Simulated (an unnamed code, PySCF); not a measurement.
C5H16Si2, SMILES [Si](C)(C)([SiH](C)C)C.

The structure is a stationary point at B3LYP-D3(BJ)/def2-SVP. Other conformers were not sampled.

Vertical ionisation energy (IE) and electron affinity (EA) in eV. Rows of orbital energies are one-electron estimates. Where ΔSCF, EOM or ADC give a negative EA the extra electron is unbound and the value depends on the basis.

| level | IE | EA |
|---|---|---|
| −ε(HOMO), −ε(LUMO), HF/def2-SVP (PySCF) | 9.72 | -3.98 |
| ΔSCF, CAM-B3LYP/def2-SVPD (unnamed code), final states of multiplicity 2 and 2 | … | … |

Some entries are withheld; supply them. (Estimate from the structure and the level; the computed values follow.)


- ΔSCF, CAM-B3LYP/def2-SVPD (unnamed code), final states of multiplicity 2 and 2, IE: 8.91
- ΔSCF, CAM-B3LYP/def2-SVPD (unnamed code), final states of multiplicity 2 and 2, EA: -1.62

What vertical singlet–triplet gap does ΔSCF give with CAM-B3LYP/def2-SVPD (unnamed code)? (An estimate is asked for; the answer gives what the named calculation found.)

6.20 eV (triplet above singlet where positive).
